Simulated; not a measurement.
Computed with an electronic-structure code on PBE0-D4/def2-TZVP structures; ΔE is electronic, products minus reactants. CCSD(T)/CBS is the MP2 limit (def2-TZVPP, def2-QZVPP) plus CCSD(T) − MP2 in def2-TZVPP, frozen cores. For Ga outer-core shells are correlated without core-valence functions, which leaves a few kJ/mol of doubt a bond. Scalar relativity is left out up to krypton. Each species was taken in one conformer, which may not be the lowest.

Reaction (formal exchange of groups at a C–Ga bond): `[CH3][Ga]([Cl])[C]#N` + `CO[SiH2]OC` → `CO[SiH](C#N)OC` + `[CH3][GaH][Cl]`

`[CH3][Ga]([Cl])[C]#N`:

```xyz
8

C    -0.045   -1.133    0.748
Ga    0.155    0.667    0.058
Cl    0.812    2.310    1.247
C    -0.215    1.175   -1.780
N    -0.447    1.430   -2.880
H     0.204   -1.171    1.808
H     0.609   -1.811    0.196
H    -1.074   -1.469    0.603
```

`CO[SiH2]OC`:

Z-matrix (Å, degrees):
```
C
O 1 1.410
H 1 1.095 2 111.2
H 1 1.096 2 111.6 3 121.2
H 1 1.091 2 108.4 3 -119.3
Si 2 1.636 1 123.5 3 -75.6
O 6 1.636 2 113.5 1 66.6
H 6 1.482 2 110.4 1 -50.3
H 6 1.483 2 104.4 1 -173.1
C 7 1.410 6 123.5 2 66.6
H 10 1.095 7 111.2 6 -75.6
H 10 1.091 7 108.4 6 165.1
H 10 1.096 7 111.7 6 45.6
```

`CO[SiH](C#N)OC`:

```xyz
14

C    -2.399    0.855   -0.811
O    -1.403   -0.138   -0.674
Si    0.134    0.125   -0.258
C     0.174    1.015    1.381
N     0.208    1.579    2.385
O     0.827   -1.323   -0.087
C     2.145   -1.553    0.367
H    -2.559    1.385    0.133
H    -3.326    0.359   -1.097
H    -2.134    1.580   -1.587
H     0.853    1.003   -1.208
H     2.318   -2.629    0.357
H     2.282   -1.183    1.387
H     2.881   -1.074   -0.287
```

`[CH3][GaH][Cl]`:

```xyz
7

C     0.043   -0.113   -0.951
Ga   -0.196   -0.024    0.984
Cl    1.114    1.328    2.044
H     0.241   -1.142   -1.260
H     0.868    0.522   -1.270
H    -0.872    0.209   -1.455
H    -1.199   -0.780    1.909
```

| species | HF/CBS(def2) energy (Eh) |
| --- | --- |
| `[CH3][Ga]([Cl])[C]#N` | -2514.88458 |
| `CO[SiH2]OC` | -519.26039 |
| `CO[SiH](C#N)OC` | -611.04810 |
| `[CH3][GaH][Cl]` | -2423.09590 |

Task: Work out ΔE.

Result: ΔE = (-611.04810) + (-2423.09590) − (-2514.88458) − (-519.26039) = 0.00097 Eh = +2.5 kJ/mol. CCSD(T)/CBS gives +4.2 kJ/mol.

Largest T1 diagnostic among the species: 0.012.

In def2-TZVPP, CCSD(T) changes the Hartree–Fock value by +4.6 kJ/mol (the triples alone add +0.8 kJ/mol) and MP2 changes it by +4.8 kJ/mol.

Wall-clock times of runs on species here (7 to 14 atoms): PBE0-D4/def2-TZVPP single point (4 runs), 2.5 to 3.3 s each on 2 to 4 threads, plus one NVIDIA H100 GPU for one of the runs; MP2/def2-QZVPP single point (4 runs), 7 to 27 s each on 2 to 4 threads, plus one NVIDIA H100 GPU for one of the runs; PBE0-D4/def2-TZVP relaxation (4 runs), 18 to 53 s each on 2 to 4 threads, plus one NVIDIA H100 GPU for one of the runs; CCSD(T)/def2-TZVPP single point (4 runs), 11 s to 2.5 min each on 2 to 4 threads, plus one NVIDIA H100 GPU for one of the runs; PBE0-D4/def2-TZVP vibrational analysis (3 runs), 74 s to 3.4 min each on 2 to 4 threads. They ran on AMD EPYC 7R13 or Intel Xeon Platinum 8259CL (where recorded). Some hosts and some GPUs were shared, so the times are rough. The program was a development build.
